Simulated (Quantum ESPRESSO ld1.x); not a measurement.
Results of a calculation; reference values are marked as such.
Problem. The mean radii <r> (bohr) of the occupied orbitals of an atom or ion are listed with their occupations. Code: ld1.x of Quantum ESPRESSO 7.5. Model: Dirac Kohn-Sham, BLYP, spin-unpolarised, spherical densities, point nucleus.

| orbital | occ. | <r> |
|---|---|---|
| 1s1/2 | 2 | 0.01553 |
| 2s1/2 | 2 | 0.06462 |
| 2p1/2 | 2 | 0.05289 |
| 2p3/2 | 4 | 0.06205 |
| 3s1/2 | 2 | 0.1679 |
| 3p1/2 | 2 | 0.1585 |
| 3p3/2 | 4 | 0.1751 |
| 3d3/2 | 4 | 0.1518 |
| 3d5/2 | 6 | 0.1568 |
| 4s1/2 | 2 | 0.3676 |
| 4p1/2 | 2 | 0.3676 |
| 4p3/2 | 4 | 0.4010 |
| 4d3/2 | 4 | 0.4010 |
| 4d5/2 | 6 | 0.4112 |
| 4f5/2 | 6 | 0.4064 |
| 4f7/2 | 8 | 0.4113 |
| 5s1/2 | 1 | 0.7324 |

Name the element and its charge. Open shells, if any, are shared by 2j + 1.

Solution. Z = 84, polonium, charge +23: Po23+ in [Kr] 4d10 4f14 5s1. The 1s radius gives Z: for a bare nucleus <r> = (2 gamma + 1)/(2Z) with gamma = sqrt(1 - (Z/c)^2), 0.01536 bohr for Z = 84, and screening makes it slightly larger (0.01553 here). The occupations add up to 61, and the charge is Z minus that.

The calculation behind this took 1.3 s of wall time on one thread (processor not recorded).
